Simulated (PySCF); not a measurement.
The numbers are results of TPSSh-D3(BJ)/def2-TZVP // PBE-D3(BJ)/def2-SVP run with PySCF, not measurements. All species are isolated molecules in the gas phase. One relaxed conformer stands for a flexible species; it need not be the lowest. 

Reference species: [Ni(formamidinato)2] (excited triplet) (neutral, multiplicity 3).

| Item | Value |
|---|---|
| charge on the central atom (meta-Löwdin) | 0.96 e |
| spin population on the central atom (Mulliken) | 1.55 |

Changed species: [Fe(formamidinato)2] (triplet; the order of the spin states depends on the level) (M = Fe, multiplicity 3; the reference has M = Ni, multiplicity 3).

Give the shifts of the charge on the central atom (meta-Löwdin) and spin population on the central atom (Mulliken).

the charge on the central atom (meta-Löwdin) drops by 0.14 e, to 0.82 e; the spin population on the central atom (Mulliken) goes up by 0.52, to 2.07.
